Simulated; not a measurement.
Consider the cleavage of the B–Zn bond: `[BH2][Zn][F]` + `[SiH3][SiH2][SeH]` → `B[Se][SiH2][SiH3]` + `[F][ZnH]`.

Computed with an electronic-structure code on PBE0-D4/def2-TZVP structures; ΔE is electronic, products minus reactants. CCSD(T)/CBS adds triple-zeta CCSD(T) − MP2 to the extrapolated MP2 energy (def2 sets, frozen cores). For Se outer-core shells are correlated without core-valence functions, which leaves a few kJ/mol of doubt a bond. Scalar relativity is left out up to krypton. Each species was taken in one conformer, which may not be the lowest.

```tsv
level	ΔE (kJ/mol)
MP2/def2-QZVPP	-109.7
SCS-MP2/def2-QZVPP	-104.1
```

**Question.** What does CCSD(T)/CBS give? (An estimate is asked.)

**Answer.** The program gave: -103.6 kJ/mol. The listed levels differ from it by -6.1, -0.5 kJ/mol.

Largest T1 diagnostic among the species: 0.018.

From BLYP to BHLYP (50 % exact exchange), in def2-TZVPP and without D4, ΔE moves by −4.2 kJ/mol. Leaving LDA and LC-ωPBE aside and taking each functional with its dispersion term where it has one, the values, not all of them listed here, spread over 8.2 kJ/mol, from B97M-V to ωB97X-V. LDA lies −10.5 kJ/mol from PBE without D4.

Wall times of runs on species here (3 to 11 atoms): LC-wPBE/def2-TZVPP single point (4 runs), 0.91 to 3.7 s each; CCSD(T)/def2-TZVPP single point (2 runs), 53 s to 1.9 min each. They ran on 2 to 4 threads of various AMD EPYC, Arm Neoverse and Intel Xeon processors. The hosts were shared, and the program was a development build.
